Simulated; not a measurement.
Reactions of ClH₅O₂Si₂ (`O[SiH](O)[SiH2]Cl`).

Calculated with an electronic-structure code (gas phase, PBE0-D4/def2-TZVP geometries, no zero-point term in ΔE). CBS: MP2 limit from def2 TZ/QZ plus the TZ coupled-cluster correction, frozen cores. This one scheme is used for every species, atoms too. No spin–orbit coupling; open shells (•) take unrestricted orbitals. Spin–orbit coupling would lower the free atoms: a little for Cl. Each species was taken in one conformer, which may not be the lowest.

(1) Order these by ΔE at CCSD(T)/CBS, lowest first. (An estimate is asked.)
A. `O[SiH](O)[SiH2]Cl` + `C=CC=N` → `O[SiH2][SiH2]Cl` + `C=C(O)C=N`
B. `O[SiH](O)[SiH2]Cl` + `C=C` → `C=C[SiH2][SiH](O)O` + HCl
C. `O[SiH](O)[SiH2]Cl` + `O[SiH](O)F` → `O[SiH](O)O[SiH](O)F` + `[SiH3]Cl`
D. `O[SiH](O)[SiH2]Cl` + `C[Si](N)(Cl)Cl` → `N[SiH2][SiH](O)O` + `C[Si](Cl)(Cl)Cl`
E. `O[SiH](O)[SiH2]Cl` + `N=C=O` → `O=C=N[SiH2]Cl` + `O[SiH2]O`
F. `O[SiH](O)[SiH2]Cl` → Cl• + `O[SiH](O)[SiH2]`•
G. `O[SiH](O)[SiH2]Cl` → `O[SiH2]O` + `[SiH]Cl`
H. `O[SiH](O)[SiH2]Cl` + `F[SiH](F)S` → `F[SiH](F)S[SiH2]Cl` + `O[SiH2]O`

Largest T1 diagnostic: 0.018, for `N=C=O`.

## Answers

(1) C (-1.57 eV), E (-1.09 eV), H (-0.79 eV), D (+0.22 eV), B (+0.98 eV), A (+1.40 eV), G (+1.91 eV), F (+4.72 eV).

Wall-clock times of runs on species here: PBE0-D4/def2-TZVP vibrational analysis (17 runs), 1.5 s to 3 min each. They ran on 2 to 4 threads of various AMD EPYC and Arm Neoverse processors (where recorded). Some shared hosts; development build.
